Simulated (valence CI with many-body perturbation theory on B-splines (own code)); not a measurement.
## Isoelectronic trend, 49 electrons, Sn+ to Lv67+

Calculated by relativistic CI+MBPT: three valence electrons over a frozen Dirac-Fock core [Kr] 4d10, radial functions for each j: 11 s, 11 p, 9 d, 7 f, 5 g, 2 h, 1 i, with the one-electron correlation potential Σ1, the two-electron term Σ2, the three-electron term Σ3, Breit, model QED; selected CI, second order for the rest (own B-spline code, finite nucleus). Basis and details of the method differ along the sequence, and some ions are missing.

Excitation energies in eV above the lowest level of each ion. Labels name the leading LS component, so a column can jump where levels mix; a blank means that no level of the computed list carries the label, and where several do, the lowest of them is shown. The ionisation energies from NIST are mostly theoretical or semi-empirical. By estimate, terms of the open shell hold to 2 to 4 % up to charges of about 25 and to about 1 % beyond; near the neutral end and where shells cross, configurations can be misplaced by 0.1 to 0.6 eV.

```tsv
Ion	Lowest level	IE (eV)	IE, NIST (eV)	4f³ ⁴I°_9/2	4f³ ⁴I°_11/2	4f³ ⁴F°_5/2	4f³ ⁴S°_3/2	4f³ ⁴G°_7/2	4f³ ²K°_13/2	4f³ ²G°_7/2
Sn+	5s²5p ²P°_1/2	14.623	14.6331							
Xe5+	5s²5p ²P°_1/2	66.707	66.703 ± 0.007							
Ce9+	5s²5p ²P°_1/2	141.17	140 ± 2.2							
Sm13+	4f5s² ²F°_5/2	254.6	257 ± 12	9.809	10.23	12.40	12.61		13.63	13.29
Dy17+	4f³ ⁴I°_9/2	395.17	399 ± 20	0	0.8601	3.564	3.895	4.791	5.210	13.09
Yb21+	4f³ ⁴I°_9/2	574.95	580 ± 30	0	1.533	4.712	5.174	6.325	6.859	7.450
W25+	4f³ ⁴I°_9/2	783.37	784.4 ± 1.9	0	2.510	6.031	6.719	8.177	8.927	10.02
Pt29+	4f³ ⁴I°_9/2	1020	1040 ± 50	0	3.865	7.377	8.626	10.43	11.60	8.751
Pb33+	4f³ ⁴I°_9/2	1284.7	1300 ± 60	0	5.676	10.87	10.98	13.15	15.09	11.13
Fr38+	4f³ ⁴I°_9/2	1654.7	1670 ± 90	0	8.702	14.49	14.69	17.33	20.98	14.85
Pa42+	4f³ ⁴I°_9/2	1982	1980 ± 100	0	11.83	18.13	18.37	21.40		18.53
Es50+	4f³ ⁴I°_9/2	2719.9	2680 ± 140	0	20.36	27.72	28.02	31.82	27.46	28.15
Lr54+	4f³ ⁴I°_9/2	3130.5	3060 ± 150	0	25.94	33.86	34.19	38.36	33.66	34.28
Bh58+	4f³ ⁴I°_9/2	3569		0	32.54	41.02	41.38	45.92	40.84	41.44
Rg62+	4f³ ⁴I°_9/2	4035.4		0	40.27	49.31	49.71	54.61	49.11	49.72
Lv67+	4f³ ⁴I°_9/2	4657.7		0	51.66	61.43	116.7	67.23	61.15	61.82
```

**Question.** Does the computed ground configuration or its J change in this range?

**Answer.** Yes, from 5s²5p ²P°_1/2 in Ce9+ to 4f5s² ²F°_5/2 in Sm13+; from 4f5s² ²F°_5/2 in Sm13+ to 4f³ ⁴I°_9/2 in Dy17+.

Shares of the ionisation energy in eV, for some of the ions:

| Ion | Σ1 | Σ2 | Σ3 | Breit | QED |
| --- | --- | --- | --- | --- | --- |
| Sn+ | 0.743 | -0.312 | -0.00297 | -0.0132 | 0.00416 |
| Ce9+ | 1.76 | -0.553 | -0.0194 | -0.114 | 0.0105 |
| Dy17+ | 3.20 | 4.84 | 0.0192 | 0.0522 | 0.0263 |
| W25+ | 3.60 | 5.99 | 0.0292 | -0.0372 | 0.0552 |
| Pb33+ | 3.81 | 6.70 | 0.0381 | -0.238 | 0.0966 |
| Pa42+ | 3.96 | 7.24 | 0.0454 | -0.621 | 0.161 |
| Lr54+ | 4.08 | 7.72 | 0.0509 | -1.44 | 0.283 |
| Rg62+ | 4.13 | 7.94 | 0.0525 | -2.23 | 0.389 |

Timing: 16 timed runs behind this took 74 s to 3 min of wall time each (median 1.8 min), on one thread of various Arm Neoverse and Intel Xeon processors. The hosts were shared with other jobs.
